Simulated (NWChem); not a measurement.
System: AlH3SF2; SMILES of its parts S.[F][AlH][F]

Here is an NWChem input.

```
start job
memory heap 200 mb stack 900 mb global 1100 mb
geometry units angstroms noautosym nocenter noautoz
  Al     0.054490     0.776510    -0.497887
  H     -0.162525     0.960875    -2.044024
  F      1.577682     1.002850     0.163034
  F     -1.216101     1.047896     0.560477
  S      0.079570    -1.739738    -0.039415
  H      1.185305    -1.567743     0.721615
  H     -0.762932    -1.537569     1.000163
end
basis spherical
  Al library pcsseg-1
  H library pcsseg-1
  F library pcsseg-1
  S library pcsseg-1
end
dft
  xc pbe0
  iterations 150
end
property
  shielding 5 1 2 3 5 6
end
task dft property
```

Output (shortened):

```
             Northwest Computational Chemistry Package (NWChem) 7.3.0
             --------------------------------------------------------

                             Geometry "geometry" -> ""
                             -------------------------

 Output coordinates in angstroms (scale by  1.889725989 to convert to a.u.)

  No.       Tag          Charge          X              Y              Z
 ---- ---------------- ---------- -------------- -------------- --------------
    1 Al                  13.0000     0.05449000     0.77651000    -0.49788700
    2 H                    1.0000    -0.16252500     0.96087500    -2.04402400
    3 F                    9.0000     1.57768200     1.00285000     0.16303400
    4 F                    9.0000    -1.21610100     1.04789600     0.56047700
    5 S                   16.0000     0.07957000    -1.73973800    -0.03941500
    6 H                    1.0000     1.18530500    -1.56774300     0.72161500
    7 H                    1.0000    -0.76293200    -1.53756900     1.00016300

 Effective nuclear repulsion energy (a.u.)     215.1450240926

                              NWChem Property Module
                              ----------------------

  itol2e modified to match energy
  convergence criterion.

                                 NWChem DFT Module
                                 -----------------

 Summary of "ao basis" -> "ao basis" (spherical)
 ------------------------------------------------------------------------------
       Tag                 Description            Shells   Functions and Types
 ---------------- ------------------------------  ------  ---------------------
 Al                         pcsseg-1                10       24   4s5p1d
 H                          pcsseg-1                 3        5   2s1p
 F                          pcsseg-1                 7       17   3s3p1d
 S                          pcsseg-1                10       24   4s5p1d

  itol2e modified to match energy
  convergence criterion.

            General Information
            -------------------
          SCF calculation type: DFT
          Wavefunction type:  closed shell.
          No. of atoms     :     7
          No. of electrons :    50
           Alpha electrons :    25
            Beta electrons :    25
          Charge           :     0
          Spin multiplicity:     1
          Use of symmetry is: off; symmetry adaption is: off
          Maximum number of iterations: 150
          AO basis - number of functions:    97
                     number of shells:    43
          Convergence on energy requested:  1.00D-07
          Convergence on density requested:  1.00D-05
          Convergence on gradient requested:  5.00D-04

              XC Information
              --------------
                         PBE0 Method XC Functional
                     Hartree-Fock (Exact) Exchange  0.250
          PerdewBurkeErnzerhof Exchange Functional  0.750
            Perdew 1991 LDA Correlation Functional  1.000 local
           PerdewBurkeErnz. Correlation Functional  1.000 non-local

             Grid Information
             ----------------
          Grid used for XC integration:  fine
          Radial quadrature: Mura-Knowles
          Angular quadrature: Lebedev.
          Tag              B.-S. Rad. Rad. Pts. Rad. Cut. Ang. Pts.
          ---              ---------- --------- --------- ---------
          Al                  1.25      123          10.0       770
          H                   0.35       60          11.0       590
          F                   0.50       70          10.0       590
          S                   1.00      123          10.0       770
          Grid pruning is: on
          Number of quadrature shells:   566
          Spatial weights used:  Erf1

      Superposition of Atomic Density Guess
      -------------------------------------

 Sum of atomic energies:        -839.52977963

      Non-variational initial energy
      ------------------------------

 Total energy =    -839.974910
 1-e energy   =   -1593.794159
 2-e energy   =     538.674225
 HOMO         =      -0.360905
 LUMO         =       0.025958

   convergence    iter        energy       DeltaE   RMS-Dens  Diis-err
 ---------------- ----- ----------------- --------- --------- ---------
 d= 0,ls=0.0,diis     1   -841.6587042468 -1.06D+03  1.35D-02  1.26D+00
 d= 0,ls=0.0,diis     2   -841.5880966861  7.06D-02  7.29D-03  2.51D+00
 d= 0,ls=0.0,diis     3   -841.7796182799 -1.92D-01  7.52D-04  1.57D-02
 d= 0,ls=0.0,diis     4   -841.7807392801 -1.12D-03  2.40D-04  1.04D-03
 d= 0,ls=0.0,diis     5   -841.7808870280 -1.48D-04  3.08D-05  2.53D-05
  Resetting Diis
 d= 0,ls=0.0,diis     6   -841.7808895987 -2.57D-06  6.28D-06  2.71D-07
 d= 0,ls=0.0,diis     7   -841.7808896290 -3.03D-08  3.64D-06  6.31D-08

         Total DFT energy =     -841.780889628965
      One electron energy =    -1597.312598810970
           Coulomb energy =      606.422326633883
    Exchange-Corr. energy =      -66.035641544480
 Nuclear repulsion energy =      215.145024092602

 Numeric. integr. density =       50.000000121070

                       DFT Final Molecular Orbital Analysis
                       ------------------------------------

 Vector   23  Occ=2.000000D+00  E=-3.911995D-01
              MO Center=  1.7D-01,  1.0D+00,  3.2D-01, r^2= 2.5D+00
   Bfn.  Coefficient  Atom+Function         Bfn.  Coefficient  Atom+Function
  ----- ------------  ---------------      ----- ------------  ---------------
    53     -0.274174  4 F  px                38      0.270891  3 F  pz
    41      0.265137  3 F  pz                56     -0.255310  4 F  px
    36     -0.204358  3 F  px                55     -0.203083  4 F  pz
    58     -0.202550  4 F  pz                39     -0.186386  3 F  px
    50     -0.147692  4 F  px                35      0.146879  3 F  pz

 Vector   24  Occ=2.000000D+00  E=-3.642571D-01
              MO Center=  7.4D-02, -4.7D-01, -2.2D-01, r^2= 4.2D+00
   Bfn.  Coefficient  Atom+Function         Bfn.  Coefficient  Atom+Function
  ----- ------------  ---------------      ----- ------------  ---------------
    78      0.406829  5 S  py                81      0.360800  5 S  py
    25      0.173441  2 H  s                 54      0.161240  4 F  py
    37      0.159051  3 F  py                57      0.159769  4 F  py
    40      0.157910  3 F  py                26      0.135728  2 H  s
     3      0.112464  1 Al s                 16     -0.109890  1 Al pz

 Vector   25  Occ=2.000000D+00  E=-3.273540D-01
              MO Center= -4.5D-02,  3.4D-01, -1.2D+00, r^2= 3.5D+00
   Bfn.  Coefficient  Atom+Function         Bfn.  Coefficient  Atom+Function
  ----- ------------  ---------------      ----- ------------  ---------------
    25      0.374539  2 H  s                 26      0.301097  2 H  s
    78     -0.280652  5 S  py                81     -0.267911  5 S  py
    16     -0.198344  1 Al pz                 3      0.182346  1 Al s
     2     -0.118316  1 Al s                 55      0.109795  4 F  pz
    41      0.108797  3 F  pz                58      0.108735  4 F  pz

 Vector   26  Occ=0.000000D+00  E=-2.250912D-02
              MO Center=  1.3D-01, -1.6D+00,  3.2D-01, r^2= 3.2D+00
   Bfn.  Coefficient  Atom+Function         Bfn.  Coefficient  Atom+Function
  ----- ------------  ---------------      ----- ------------  ---------------
    80      0.975096  5 S  px                89     -0.952162  6 H  s
    94      0.953726  7 H  s                 88     -0.325177  6 H  s
    93      0.325531  7 H  s                 77      0.313221  5 S  px
    17      0.175733  1 Al px                86      0.160694  5 S  d  1
    82     -0.139951  5 S  pz                71     -0.093421  5 S  px

 Vector   27  Occ=0.000000D+00  E=-8.880629D-03
              MO Center=  1.9D-01, -1.5D+00,  6.9D-01, r^2= 4.1D+00
   Bfn.  Coefficient  Atom+Function         Bfn.  Coefficient  Atom+Function
  ----- ------------  ---------------      ----- ------------  ---------------
    67      1.199004  5 S  s                 89     -0.959005  6 H  s
    94     -0.957169  7 H  s                 82      0.718058  5 S  pz
     4     -0.375276  1 Al s                 66      0.300473  5 S  s
    79      0.242446  5 S  pz                65     -0.219361  5 S  s
    88     -0.202907  6 H  s                 93     -0.202185  7 H  s

 Vector   28  Occ=0.000000D+00  E= 3.002205D-02
              MO Center=  6.8D-02,  1.8D+00, -5.1D-01, r^2= 4.0D+00
   Bfn.  Coefficient  Atom+Function         Bfn.  Coefficient  Atom+Function
  ----- ------------  ---------------      ----- ------------  ---------------
    18      0.951770  1 Al py                 4      0.349632  1 Al s
    15      0.292002  1 Al py                26     -0.250315  2 H  s
    67      0.212176  5 S  s                 81      0.192439  5 S  py
    32     -0.175187  3 F  s                 49     -0.175085  4 F  s
    82     -0.153645  5 S  pz                40     -0.143389  3 F  py

     Multipole analysis of the density
     ---------------------------------

     L   x y z        total         alpha         beta         nuclear
     -   - - -        -----         -----         ----         -------
     0   0 0 0     -0.000000    -25.000000    -25.000000     50.000000

     1   1 0 0      0.008725     -5.188195     -5.188195     10.385116
     1   0 1 0     -1.388212      0.656010      0.656010     -2.700231
     1   0 0 1      0.215038      0.970952      0.970952     -1.726866

     2   2 0 0    -30.094897    -82.656923    -82.656923    135.218950
     2   1 1 0     -0.596217     -0.769991     -0.769991      0.943765
     2   1 0 1      0.307662      6.934948      6.934948    -13.562235
     2   0 2 0    -26.103104   -157.581379   -157.581379    289.059653
     2   0 1 1     -2.569712      1.937373      1.937373     -6.444459
     2   0 0 2    -27.997168    -35.448119    -35.448119     42.899071

          -----------------------------------------
          Chemical Shielding Tensors (GIAO, in ppm)
          -----------------------------------------

                                NWChem CPHF Module
                                ------------------

  scftype          =     RHF
  nclosed          =       25
  nopen            =        0
  variables        =     1800
  # of vectors     =        3
  tolerance        = 0.10D-03
  level shift      = 0.00D+00
  max iterations   =       50
  max subspace     =       30

 SCF residual:    3.1555581263236236E-004

Iterative solution of linear equations
  No. of variables     1800
  No. of equations        3
  Maximum subspace       30
        Iterations       50
       Convergence  1.0D-04

   iter   nsub   residual    time
   ----  ------  --------  ---------
     1      3    3.58D-01      23.3
     2      6    2.50D-02      26.5
     3      9    1.99D-03      29.6
     4     12    7.29D-05      32.7

      Atom:    1  Al
        Diamagnetic
    794.4293     -0.0046     -0.8592
     -0.0046    795.8198     -0.1689
     -0.8592     -0.1689    788.5294

        Paramagnetic
   -308.8179     -1.5039      8.1077
     -1.5039   -382.6442     -2.3151
      8.1077     -2.3151   -252.6813

        Total Shielding Tensor
    485.6115     -1.5085      7.2485
     -1.5085    413.1756     -2.4840
      7.2485     -2.4840    535.8481

           isotropic =     478.2117
          anisotropy =      88.0784

          Principal Components and Axis System
                 1           2           3
              536.9307    484.6049    413.0996

      1         0.1404      0.9899      0.0189
      2        -0.0216     -0.0160      0.9996
      3         0.9899     -0.1408      0.0191

      Atom:    2  H
        Diamagnetic
     23.6778     -0.3459      1.5766
     -0.3459     25.3162     -2.6391
      1.5766     -2.6391     34.8371

        Paramagnetic
      0.2972      0.0829     -0.3860
      0.0829     -0.4785      0.6756
     -0.3860      0.6756     -2.4386

        Total Shielding Tensor
     23.9750     -0.2630      1.1906
     -0.2630     24.8377     -1.9635
      1.1906     -1.9635     32.3984

           isotropic =      27.0704
          anisotropy =       8.9572

          Principal Components and Axis System
                 1           2           3
               33.0419     24.3595     23.8098

      1         0.1332      0.0482      0.9899
      2        -0.2347      0.9719     -0.0157
      3         0.9629      0.2303     -0.1408

      Atom:    3  F
        Diamagnetic
    483.5087      4.5542      8.5572
      4.5542    465.7848      1.4840
      8.5572      1.4840    464.5873

        Paramagnetic
   -106.3536     13.1200     43.8987
     13.1200   -154.6859     19.4942
     43.8987     19.4942   -153.3864

        Total Shielding Tensor
    377.1551     17.6742     52.4559
     17.6742    311.0989     20.9783
     52.4559     20.9783    311.2009

           isotropic =     333.1516
          anisotropy =     119.2435

          Principal Components and Axis System
                 1           2           3
              412.6473    308.1228    278.6848

      1         0.8392     -0.3742     -0.3945
      2         0.2462      0.9084     -0.3379
      3         0.4849      0.1864      0.8545

      Atom:    4  S
        Diamagnetic
   1056.9764     -0.0492     -0.2521
     -0.0492   1058.1106     -0.4784
     -0.2521     -0.4784   1055.3010

        Paramagnetic
   -289.3981     -7.4081    -28.5287
     -7.4081   -416.2741    -37.6469
    -28.5287    -37.6469   -480.7036

        Total Shielding Tensor
    767.5784     -7.4573    -28.7807
     -7.4573    641.8366    -38.1253
    -28.7807    -38.1253    574.5974

           isotropic =     661.3374
          anisotropy =     165.7056

          Principal Components and Axis System
                 1           2           3
              771.8079    658.8310    553.3734

      1         0.9898     -0.0430      0.1357
      2        -0.0153      0.9156      0.4017
      3        -0.1415     -0.3997      0.9056

      Atom:    5  H
        Diamagnetic
     34.4318      1.0305      9.8464
      1.0305     23.2772     -0.1040
      9.8464     -0.1040     26.2165

        Paramagnetic
     -0.1210     -0.3998     -3.3675
     -0.3998      1.2774      0.1127
     -3.3675      0.1127      0.0629

        Total Shielding Tensor
     34.3108      0.6307      6.4788
      0.6307     24.5546      0.0087
      6.4788      0.0087     26.2794

           isotropic =      28.3816
          anisotropy =      14.3384

          Principal Components and Axis System
                 1           2           3
               37.9406     24.5785     22.6258

      1         0.8734      0.0395     -0.4854
      2         0.0415      0.9871      0.1548
      3         0.4853     -0.1554      0.8604
```

Level: PBE0/pcSseg-1, GIAO. Geometry: optimised at PBE0/def2-SVP. The output numbers the shielded atoms by their place in the input's list. The printed shielding anisotropy is the first printed principal value minus the mean of the other two.
